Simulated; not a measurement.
Ta V, configuration [Xe] 4f14 6p1 (not the ground configuration).

All-electron calculation, scalar-relativistic Kohn-Sham, PBE, spin-polarised, spherical densities, finite nucleus; open shells are filled with parallel spins first (spin-orbit coupling, left out, can overturn this in heavy ions); Fermi nuclear charge, rms radius 5.3507 fm. Program: a radial shooting solver on a logarithmic mesh with Libxc functionals.

Energy parts (hartree):
part                       energy
total                 -15598.7878
kinetic                17133.3659
electron-nucleus      -38400.0125
Hartree                 5981.4801
exchange-correlation    -313.6212

Orbitals (lengths in bohr, moments of r in powers of bohr):
orbital,occ.,eigenvalue (hartree),<r^2>,<r>
1s up,1,-2476.700,0.0004788,0.01867
1s down,1,-2476.699,0.0004788,0.01867
2s up,1,-427.0069,0.007376,0.07896
2s down,1,-427.0065,0.007376,0.07896
2p up,3,-374.5044,0.006083,0.07057
2p down,3,-374.5038,0.006083,0.07057
3s up,1,-99.16513,0.04795,0.2048
3s down,1,-99.16478,0.04795,0.2048
3p up,3,-83.54192,0.04865,0.2049
3p down,3,-83.54151,0.04865,0.2049
3d up,5,-65.29117,0.04038,0.1856
3d down,5,-65.29075,0.04038,0.1856
4s up,1,-21.60676,0.2377,0.4588
4s down,1,-21.60607,0.2377,0.4588
4p up,3,-16.48100,0.2707,0.4877
4p down,3,-16.48025,0.2706,0.4877
4d up,5,-9.91338,0.3174,0.5232
4d down,5,-9.91243,0.3173,0.5231
5s up,1,-4.40468,1.322,1.086
5s down,1,-4.39978,1.320,1.085
5p up,3,-3.13404,1.765,1.251
5p down,3,-3.12743,1.757,1.249
4f up,7,-2.65109,0.5045,0.6329
4f down,7,-2.64933,0.5033,0.6323
6p up,1,-1.14500,9.431,2.913

The highest occupied level is 6p up at -31.157 eV. The electron density at the nucleus is 1.395e+06 e/bohr^3 (large components only). The spin density at the nucleus is -0.8203 e/bohr^3 (1s -0.2120, 2s 0.0560, 3s 0.0962, 4s 0.0569, 5s -0.8174). The density falls to 0.001 e/bohr^3 at r = 3.95 bohr. Summed over all electrons, <r^2> = 35.81 bohr^2, which gives a Langevin (diamagnetic) susceptibility term of -28.4 x 10^-6 cm^3/mol. Spin moment in Bohr magnetons: 1.

Cost: the run behind this took 0.22 s of wall time on one thread (processor not recorded).
